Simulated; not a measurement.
Molecular dynamics of CH$_{4}$F$_{3}$Si

input.yaml

```yaml
crystal:
  periodic: [false, false, false]
  atoms:
    - { symbol: Si, position_ang: [0.00027, -4.0e-06, -0.02811] }
    - { symbol: H, position_ang: [7.1e-05, -6.7e-05, 1.578318] }
    - { symbol: H, position_ang: [1.408385, 0.001589, -0.509884] }
    - { symbol: H, position_ang: [-0.705046, 1.218635, -0.510133] }
    - { symbol: H, position_ang: [-0.702322, -1.220171, -0.510247] }
    - { symbol: C, position_ang: [9.0e-06, -4.3e-05, 3.194116] }
    - { symbol: F, position_ang: [-0.679246, -1.054592, 3.616514] }
    - { symbol: F, position_ang: [1.252929, -0.060978, 3.616454] }
    - { symbol: F, position_ang: [-0.57365, 1.115529, 3.616374] }
magnetization:
  spin_polarized: true
  initial_magnetization: 1
basis:
  gaussian: { orbitals: "6-31G*" }
hamiltonian:
  xc: pbe0
  dispersion: d4
md:
  timestep: 0.5
  n_steps: 200
  ensemble: nve
  temperature: 100.0
  initial_velocities: maxwell_boltzmann
  seed: 2600
```

Command:

```bash
$ dft run input.yaml --threads 2 --pin off --max-ram 3072MiB --backend cpu --events-out ev --progress --plain --runs-dir out
```

It starts at the highest image of a converged band. Of that band: A vibrational analysis at the climbing image gives one clearly imaginary mode, 818i cm⁻¹, and a faint second one (40i cm⁻¹) that may be numerical noise or a soft torsion: probably a first-order saddle point.

Output, in part (step lines, the closing report, with atoms numbered from 0):

```
md step     0: t =     0.00 fs  T =   100.0 K  F+E_penalty+E_count = -17114.80678948 eV  E_kin = 0.090482 eV  conserved = -17114.71630748 eV  (28 SCF iters)
md step     1: t =     0.50 fs  T =    99.2 K  F+E_penalty+E_count = -17114.80606460 eV  E_kin = 0.089764 eV  conserved = -17114.71630054 eV  (25 SCF iters)
md step     2: t =     1.00 fs  T =    96.9 K  F+E_penalty+E_count = -17114.80396356 eV  E_kin = 0.087683 eV  conserved = -17114.71628102 eV  (26 SCF iters)
md step     3: t =     1.50 fs  T =    93.4 K  F+E_penalty+E_count = -17114.80079085 eV  E_kin = 0.084537 eV  conserved = -17114.71625344 eV  (26 SCF iters)
md step     4: t =     2.00 fs  T =    89.3 K  F+E_penalty+E_count = -17114.79698199 eV  E_kin = 0.080760 eV  conserved = -17114.71622220 eV  (26 SCF iters)
md step     5: t =     2.50 fs  T =    84.9 K  F+E_penalty+E_count = -17114.79303123 eV  E_kin = 0.076839 eV  conserved = -17114.71619223 eV  (26 SCF iters)
md step     6: t =     3.00 fs  T =    81.0 K  F+E_penalty+E_count = -17114.78941604 eV  E_kin = 0.073249 eV  conserved = -17114.71616749 eV  (26 SCF iters)
md step     7: t =     3.50 fs  T =    77.8 K  F+E_penalty+E_count = -17114.78653166 eV  E_kin = 0.070381 eV  conserved = -17114.71615108 eV  (26 SCF iters)
[... lines left out ...]
Total energy: -17115.60696137 eV, -628.9869544552 hartree
Atom 0 at    -0.000228     0.067652    -0.334173 Å, force    -0.353955    -0.495928    -0.091037 eV/Å
Atom 1 at    -0.077929    -0.323583     2.257250 Å, force     0.122175    -0.641345    -1.437955 eV/Å
Atom 2 at     0.929712     1.158256    -0.086652 Å, force     0.410794     0.519109     0.092975 eV/Å
Atom 3 at    -1.370663     0.533035    -0.623767 Å, force    -0.202537     0.145484     0.004661 eV/Å
Atom 4 at     0.462455    -0.847465    -1.394514 Å, force     0.143734    -0.137363    -0.161390 eV/Å
Atom 5 at    -0.003932    -0.122845     3.289107 Å, force    -0.734804     0.348232     1.954461 eV/Å
Atom 6 at    -0.732408    -1.005201     4.011315 Å, force     0.443160     0.415291    -0.415968 eV/Å
Atom 7 at     1.249430    -0.147908     3.728179 Å, force     0.049594    -0.050123    -0.074236 eV/Å
Atom 8 at    -0.510710     1.103087     3.496709 Å, force     0.121840    -0.103357     0.128490 eV/Å
Dipole moment:     0.023184    -0.042845    -0.346533 e Å
```

The steps, from the saved trajectory:

| time (fs) | T (K) | potential energy less start (eV) | conserved less start (meV/atom) |
| --- | --- | --- | --- |
| 0 | 100 | 0.000 | 0.00 |
| 3 | 81 | 0.017 | 0.02 |
| 6 | 78 | 0.020 | 0.01 |
| 9 | 76 | 0.022 | 0.01 |
| 12 | 69 | 0.029 | 0.02 |
| 15 | 86 | 0.013 | 0.00 |
| 18 | 98 | 0.002 | 0.04 |
| 21 | 296 | -0.176 | 0.11 |
| 24 | 762 | -0.608 | -0.98 |
| 27 | 437 | -0.310 | -0.59 |
| 30 | 479 | -0.343 | 0.05 |
| 33 | 111 | -0.009 | 0.06 |
| 36 | 155 | -0.049 | 0.04 |
| 39 | 551 | -0.408 | 0.00 |
| 42 | 321 | -0.201 | -0.17 |
| 45 | 790 | -0.632 | -0.86 |
| 48 | 277 | -0.159 | 0.09 |
| 51 | 120 | -0.018 | 0.04 |
| 54 | 381 | -0.253 | 0.13 |
| 57 | 743 | -0.593 | -1.30 |
| 60 | 795 | -0.641 | -1.33 |
| 63 | 374 | -0.247 | 0.12 |
| 66 | 152 | -0.046 | 0.07 |
| 69 | 619 | -0.469 | -0.01 |
| 72 | 345 | -0.221 | 0.09 |
| 75 | 930 | -0.758 | -0.88 |
| 78 | 230 | -0.116 | 0.13 |
| 81 | 307 | -0.186 | 0.14 |
| 84 | 966 | -0.796 | -1.36 |
| 87 | 681 | -0.536 | -1.15 |
| 90 | 469 | -0.333 | 0.09 |
| 93 | 225 | -0.111 | 0.17 |
| 96 | 1027 | -0.849 | -1.08 |
| 99 | 477 | -0.344 | -0.30 |

All steps were run. The conserved energy stayed within 1.5 meV per atom of its start (net change -1.4 meV per atom), so the integration is sound. The kinetic energy rose, since the run started high on the potential surface and went downhill. It ends in pieces (CHF3 + H3Si), so much of that is their flight and rotation, not heat. A run of 0.1 ps of so small a system gives no equilibrium averages.

Between its relaxed ends the band would form H2–C6 and break Si1–H2. These pairs go: H2–C6 1.62 → 1.05 Å, Si1–H2 1.61 → 2.62 Å. In the last frame they stand as after the step (other bonds may differ from the relaxed reactants and products). These pairs come and go: their bonding changes 12 times, last at 94 of 100 fs, so the outcome isn't settled. It ends as CHF3 + H3Si. Pairs count as bonded within 1.25 times the sum of covalent radii (0.12 Å more for H–H).

Last frame:

```xyz
9
Properties=species:S:1:pos:R:3
Si 0.000 0.068 -0.334
H -0.078 -0.324 2.257
H 0.930 1.158 -0.087
H -1.371 0.533 -0.624
H 0.463 -0.848 -1.395
C -0.004 -0.123 3.289
F -0.732 -1.005 4.011
F 1.249 -0.148 3.728
F -0.511 1.103 3.497
```

Run time: 10 min on 2 threads of Arm Neoverse V1, on a shared host, peak memory 0.24 GiB.
